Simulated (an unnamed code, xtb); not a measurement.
Energy difference 5 R1 + R2 → P1 + P2 + 2 P3 + 2 P4, each structure at its B3LYP-D3(BJ)/def2-TZVP stationary point, reached from a drawn start (curvature not checked).
P1: CH4 (SMILES C), charge 0, multiplicity 1.
R1: H2 (SMILES [H][H]), charge 0, multiplicity 1.
P2, H2O (SMILES O) (charge 0, multiplicity 1):
```xyz
3

O      0.00000     0.00000     0.38961
H      0.00000     0.76499    -0.19486
H      0.00000    -0.76499    -0.19486
```
P3: HCl (SMILES Cl), charge 0, multiplicity 1.
P4: SiH4 (SMILES [SiH4]), charge 0, multiplicity 1.
R2: CH6Cl2OSi2 (SMILES C[Si](Cl)(Cl)O[SiH3]), charge 0, multiplicity 1.

P less R. No zero-point or thermal terms. One arrangement of each flexible species, with no search for the lowest.

Frozen-core correlation throughout.

Programs: the unnamed code with Gaussian orbitals; xtb for the GFN methods. All values are computed, each at the level named.

Task: One of these levels gives 83.87 kcal/mol for the reaction energy. Which?
(A) GFN2-xTB
(B) MP2/cc-pV(Q+d)Z
(C) SVWN5/def2-TZVPP

Result: B, MP2/cc-pV(Q+d)Z. The others give 30.76 (GFN2-xTB), 70.10 (SVWN5/def2-TZVPP)
